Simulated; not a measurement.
# Errors in the atomisation enthalpy at 298 K

8 molecules holding an element past argon; the atomisation enthalpy at 298 K in kJ/mol, computed less measured. Shapes, held fixed at every level: PBE0-D4/def2-TZVP. Thermal terms are harmonic and unscaled (PBE0-D4/def2-TZVP); the spin-orbit lowering of the free atoms is taken from their spectra. Programs: an electronic-structure code. Measured values: Active Thermochemical Tables, CRC Handbook of Chemistry and Physics.

Levels: A = BHLYP-D4/def2-TZVPP; B = MP2/def2-SVP; C = CCSD/def2-TZVPP.

```
                        molecule  from tabulated heats     A     B     C
                     I2 (iodine)                   151   -43   -64   -52
CBr2Cl2 (dibromodichloromethane)                  1180  -134   -78  -133
            CH3I (methyl iodide)                  1463   -47   -93   -59
         CHBrF2 (SMILES FC(F)Br)                  1630  -115   -44   -94
 GeCl4 (germanium tetrachloride)                  1353   -62   -61   -68
 C2BrF5 (bromopentafluoroethane)                  3007  -238    +4  -183
              C2H5I (iodoethane)                  2638   -70  -125   -99
           C3H7I (2-iodopropane)                  3824  -100  -161  -144
```

Question: Which level does best on this set, which worst, and which err to one side?

Answer: 
```
              level                   kind  mean error  mean absolute error  worst case
BHLYP-D4/def2-TZVPP          global hybrid      -101.1                101.1      C2BrF5
       MP2/def2-SVP    perturbation theory       -77.8                 78.8       C3H7I
    CCSD/def2-TZVPP  coupled cluster or CI      -104.0                104.0      C2BrF5
```

On this set MP2/def2-SVP has the smallest mean absolute error and CCSD/def2-TZVPP the largest. BHLYP-D4/def2-TZVPP is too low in 8 of 8; MP2/def2-SVP is too low in 7 of 8; CCSD/def2-TZVPP is too low in 8 of 8. The heats of GeCl4 (germanium tetrachloride), C2BrF5 (bromopentafluoroethane), C3H7I (2-iodopropane) come from older tables and can be uncertain by 10 kJ/mol or more. The molecules' own spin-orbit lowering is left out, so errors for iodides read a little too negative. Heats of the atoms come from ATcT where it has them. The levels differ in basis as well as in method. With so many references in doubt the order of the levels isn't settled. The largest two are near a tie. Correlated wave functions converge slowly with the basis. CCSD also lacks the triples, which bind further. For atoms past krypton def2 sets carry core potentials with scalar relativity. Relativity is left out for Br, Ge. Outer-core shells of Br, Ge, I are correlated, in sets that cover them unevenly. The set is small.

Timing: 32 timed runs behind this (inputs of 2 to 11 atoms) needed 0.4 s to 2.6 min of wall time each (median 5.5 s), on 2 to 4 threads of various AMD EPYC, Arm Neoverse and Intel Xeon processors (where recorded), plus one NVIDIA H100 GPU for 3 of the runs. For example: BHLYP-D4/def2-TZVPP single point (8 runs), 0.55 to 7 s each on 2 to 4 threads; PBE0-D4/def2-TZVP vibrational analysis (8 runs), 3.5 s to 2 min each on 2 to 4 threads, plus one NVIDIA H100 GPU for one of the runs. Launch command of the longest: `dft run in.yaml --threads 4 --pin off --events-out ev --progress --plain --max-ram 10444MiB`. This isn't a like-for-like benchmark. Some hosts and some GPUs were shared with other jobs. The program was a development build.
